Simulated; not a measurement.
Reactions of `C[SiH2]C(O)(F)F`.

Computed with an electronic-structure code on PBE0-D4/def2-TZVP structures; ΔE is electronic, products minus reactants. CCSD(T)/CBS is the MP2 limit (def2-TZVPP, def2-QZVPP) plus CCSD(T) − MP2 in def2-TZVPP, frozen cores. This one scheme is used for every species, atoms too. DFT in def2-TZVPP. Open shells (•) are unrestricted, without spin–orbit coupling. Spin–orbit coupling would lower the free atoms: a little for C, F, O, Si. For As, Ga outer-core shells are correlated without core-valence functions, so the limit isn't a true one: a few kJ/mol of doubt a bond, and 10 to 20 or more in all where bonds break to atoms. Scalar relativity is left out up to krypton. Each species was taken in one conformer, which may not be the lowest. Close contacts that the SMILES don't draw, and that count in the energies: H···Al 1.95 Å in `CB[NH][AlH2]`.

| reaction | ωB97M-V (kcal/mol) | r2SCAN-D4 (kcal/mol) | CCSD(T)/CBS(def2) (kcal/mol) |
| --- | --- | --- | --- |
| `C[SiH2]C(O)(F)F` + `CB[NH][AlH2]` → `C[SiH2]B[NH][AlH2]` + `CC(O)(F)F` | 5.1 | 5.5 | 3.8 |
| `C[SiH2]C(O)(F)F` + CH₃NH₂ → `CNC(O)(F)F` + `C[SiH3]` | -3.8 | -4.2 | -3.2 |
| `C[SiH2]C(O)(F)F` + `PS` → `C[SiH2]SP` + `OC(F)F` | -20.4 | -21.2 | -21.7 |
| `C[SiH2]C(O)(F)F` → 2 C• + 2 F• + 6 H• + O• + Si• | 1064.8 | 1064.5 | 1061.2 |
| `C[SiH2]C(O)(F)F` + `[CH3][Al]([OH])[SiH3]` → `C[SiH2][Al]([CH3])[OH]` + `OC(F)(F)[SiH3]` | 3.9 | 3.9 | 3.6 |
| `C[SiH2]C(O)(F)F` + `[AsH3]` → `C[SiH2][AsH2]` + `OC(F)F` | -12.0 | -13.2 | -13.7 |
| `C[SiH2]C(O)(F)F` + `C[O][Al]([OH])[F]` → `C[O][Al]([F])[O]C` + `OC(F)(F)[SiH3]` | 27.5 | 27.6 | 27.8 |
| `C[SiH2]C(O)(F)F` + `C[O][GaH][OH]` → `OC(F)(F)[SiH3]` + `C[O][GaH][O]C` | 26.3 | 26.2 | 26.4 |
| `C[SiH2]C(O)(F)F` + H₂ → `C[SiH2]C(F)F` + H₂O | -5.6 | -4.4 | -8.1 |
| `C[SiH2]C(O)(F)F` + `CBN` → `CB[SiH2]C` + `NC(O)(F)F` | 40.5 | 39.0 | 40.0 |

Largest T1 diagnostic: 0.015, for `C[O][GaH][OH]`.

Wall-clock times of runs on species here (2 to 14 atoms): PBE0-D4/def2-TZVPP single point (25 runs), 0.05 to 4.5 s each on 2 to 4 threads; PBE0-D4/def2-TZVP vibrational analysis (20 runs), 0.15 s to 4.7 min each on 2 to 4 threads, plus one NVIDIA H100 GPU for one of the runs. They ran on various AMD EPYC, Arm Neoverse and Intel Xeon processors (where recorded). Some hosts and some GPUs were shared with other jobs. The program was a development build.
